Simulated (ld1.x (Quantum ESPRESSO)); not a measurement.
LDA (PZ) TM dataset for Md, scalar-relativistic all-electron reference.

```
Element                 : mendelevium (Md)
Generator               : ld1.x (Quantum ESPRESSO) 7.5
Type                    : norm-conserving Troullier–Martins (Kleinman–Bylander form)
Functional              : LDA (PZ)
Relativity              : scalar-relativistic
Frozen core             : [Xe] 4f14 5d10 5f12
Valence charge          : 11
Reference configuration : 6s2 6p6 6d1 7s1.75 7p0 (charge +0.25)
Partial waves           : 6s (bound): rc 1.15 bohr; 6p (bound): rc 2.35 bohr; 6d (bound): rc 2.70 bohr
Local potential         : all-electron potential smoothed inside 1.40 bohr (lloc = -1)
Core correction         : none
```

Occupied shells without a wave of their own: 7s. They enter only through the test configuration that unscreens the potential.

All-electron outer shells of the reference configuration (LDA (PZ), scalar-relativistic, ld1.x):

```tsv
shell	level (eV)	outermost node (bohr)	outermost maximum (bohr)
5d	-148.96	0.37	0.67
6s	-68.30	0.65	1.12
6p	-30.48	0.75	1.36
5f	-12.06	0.36	0.80
7s	-6.52	1.45	2.96
6d	-3.09	0.89	2.14
7p	-2.22	1.91	4.41
```

Task: Does the generator finish with these settings?

Result: No. ld1.x (Quantum ESPRESSO) 7.5 stopped with "run_pseudo: Errors in PS-KS equation": the pseudo-atom solver did not find the valence states with the expected number of nodes, which is the usual sign of a ghost state. Before that it printed "Warning: n=2, l=0 expected 1 nodes, found 2".

Time and hardware: the run behind this lasted 0.76 s of wall time on one thread (processor not recorded).
